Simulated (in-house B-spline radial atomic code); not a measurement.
Inner levels of darmstadtium as electrons are removed. A shift is the extra binding of the orbital against the neutral atom ([Rn] 5f14 6d3/2(4) 6d5/2(5) 7s1). The density at the nucleus is averaged over the nuclear charge. Computed with a radial B-spline atomic code at the basis-set limit: Dirac-Hartree-Fock, jj configuration that fills j = l - 1/2 first, finite nuclei.

For ions that NIST doesn't list, the configuration is carried over from the isoelectronic series.

A number in brackets counts the electrons of a j subshell.

```tsv
ion	configuration	shift of 3p3/2 (eV)	shift of 3d5/2 (eV)	shift of 2p1/2 (eV)	radius of 3p3/2 (bohr)	radius of 3d5/2 (bohr)	radius of 2p1/2 (bohr)	Σ<r²> (bohr²)	change of density at nucleus (bohr⁻³)
Ds63+	[Kr] 4d10 4f5/2(1)	3431.9	3450.49	3539.8	0.12365	0.11157	0.032581	1.5599	-58786.1
Ds64+	[Kr] 4d10	?	?	?	?	?	?	?	?
Ds65+	[Kr] 4d3/2(4) 4d5/2(5)	?	?	?	?	?	?	?	?
Ds66+	[Kr] 4d3/2(4) 4d5/2(4)	3779.4	3802.11	3922.9	0.1233	0.11137	0.032578	1.3317	-46500.7
Ds67+	[Kr] 4d3/2(4) 4d5/2(3)	3893.89	3917.71	4054.21	0.12317	0.11125	0.032575	1.2538	-42003.3
Ds68+	[Kr] 4d3/2(4) 4d5/2(2)	4009.23	4034.18	4186.72	0.12304	0.11113	0.032573	1.1772	-37441.3
Ds69+	[Kr] 4d3/2(4) 4d5/2(1)	4125.41	4151.53	4320.4	0.12291	0.11102	0.032571	1.1019	-32814.6
Ds70+	[Kr] 4d3/2(4)	4242.43	4269.77	4455.27	0.12278	0.11089	0.032568	1.0278	-28122.8
Ds71+	[Kr] 4d3/2(3)	4363.86	4394.19	4595	0.12264	0.11075	0.032562	0.95878	-22802.4
Ds72+	[Kr] 4d3/2(2)	4486.16	4519.55	4735.94	0.12251	0.1106	0.032557	0.89095	-17408.9
Ds73+	[Kr] 4d3/2(1)	?	?	?	?	?	?	?	?
Ds74+	[Ar] 3d10 4s2 4p6	4733.37	4773.05	5021.49	0.12223	0.11031	0.032545	0.75861	-6403.6
Ds75+	[Ar] 3d10 4s2 4p1/2(2) 4p3/2(3)	4850.09	4893.67	5163.12	0.12224	0.11018	0.032538	0.68767	-34.6
Ds76+	[Ar] 3d10 4s2 4p1/2(2) 4p3/2(2)	4967.48	5014.99	5305.75	0.12213	0.11006	0.03253	0.61763	6404.9
Ds77+	[Ar] 3d10 4s2 4p1/2(2) 4p3/2(1)	5085.51	5137	5449.4	0.12203	0.10993	0.032523	0.54849	12914.7
Ds78+	[Ar] 3d10 4s2 4p1/2(2)	5204.19	5259.72	5594.05	0.12192	0.10981	0.032515	0.48022	19495.3
Ds79+	[Ar] 3d10 4s2 4p1/2(1)	5338.68	5397.22	5754.67	0.12175	0.10964	0.032511	0.42769	-9963
Ds80+	[Ar] 3d10 4s2	5473.93	5535.52	5916.44	0.12157	0.10947	0.032505	0.37585	-39977.8
Ds81+	[Ar] 3d10 4s1	5605.48	5670.61	6075.5	0.1214	0.10932	0.032497	0.32222	-205100
Ds82+	[Ar] 3d10	5737.67	5806.39	6235.56	0.12124	0.10916	0.032488	0.26921	-372664
```

**Question.** Fill in the row of Ds64+.

**Answer.** shift of 3p3/2 (eV): 3552.95; shift of 3d5/2 (eV): 3573.59; shift of 2p1/2 (eV): 3663.82; radius of 3p3/2 (bohr): 0.12355; radius of 3d5/2 (bohr): 0.11148; radius of 2p1/2 (bohr): 0.032582; Σ<r²> (bohr²): 1.4915; change of density at nucleus (bohr⁻³): -55301.3.

**Question.** Fill in the row of Ds65+.

**Answer.** shift of 3p3/2 (eV): 3665.75; shift of 3d5/2 (eV): 3687.4; shift of 2p1/2 (eV): 3792.77; radius of 3p3/2 (bohr): 0.12342; radius of 3d5/2 (bohr): 0.11148; radius of 2p1/2 (bohr): 0.03258; Σ<r²> (bohr²): 1.4109; change of density at nucleus (bohr⁻³): -50933.3.

**Question.** Fill in the row of Ds73+.

**Answer.** shift of 3p3/2 (eV): 4609.33; shift of 3d5/2 (eV): 4645.83; shift of 2p1/2 (eV): 4878.11; radius of 3p3/2 (bohr): 0.12237; radius of 3d5/2 (bohr): 0.11046; radius of 2p1/2 (bohr): 0.032551; Σ<r²> (bohr²): 0.82423; change of density at nucleus (bohr⁻³): -11942.8.

Timing: 21 timed runs behind this needed 0.29 to 1.8 s of wall time each (median 0.48 s), on one thread (processor not recorded).
